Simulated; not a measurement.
Ligand exchange: C2H2F2Si + C2H2F2O → C2H3FSi + C2HF3O

Species: C2H2F2Si `C#C[SiH](F)F`, singlet; C2H2F2O `FC1(F)CO1`, singlet; C2H3FSi `C#C[SiH2]F`, singlet; C2HF3O `FC1OC1(F)F`, singlet. The partners trade F for H: Si–F and C–H bonds give way to Si–H and C–F.

Shapes, held fixed at every level: PBE0-D4/def2-TZVP. Programs: an electronic-structure code. Electronic energies: no zero-point or thermal term.

(1) Estimate ΔE of this reaction.

## Answers

(1) The highest level, CCSD(T)/CBS estimate, gives ΔE = +227.7 kJ/mol; the levels span +202.2 to +230.9. The column of differences is taken from that level and isn't an error. No measured value is set beside it here. The CBS estimate extrapolates MP2 from def2-TZVPP and def2-QZVPP and adds CCSD(T) − MP2 in the triple-zeta set, cores frozen.

```
               level                   kind  ΔE (kJ/mol)  less CCSD(T)/CBS estimate
       HF/def2-TZVPP           Hartree–Fock       +225.9                       -1.8
   PBE-D4/def2-TZVPP                    GGA       +202.2                      -25.5
 B3LYP-D4/def2-TZVPP          global hybrid       +216.7                      -11.0
        MP2/def2-SVP    perturbation theory       +202.5                      -25.2
      MP2/def2-TZVPP    perturbation theory       +230.9                       +3.2
  CCSD(T)/def2-TZVPP  coupled cluster or CI       +222.2                       -5.5
CCSD(T)/CBS estimate  coupled cluster or CI       +227.7                        0.0
```

Cost: 19 of the runs behind this (inputs of 7 atoms) took 1.6 s to 4.4 min of wall time each (median 4.7 s), on 2 threads (processor not recorded), plus one NVIDIA H100 GPU for one of the runs. Some GPUs were shared, so the times are rough. The program was a development build.
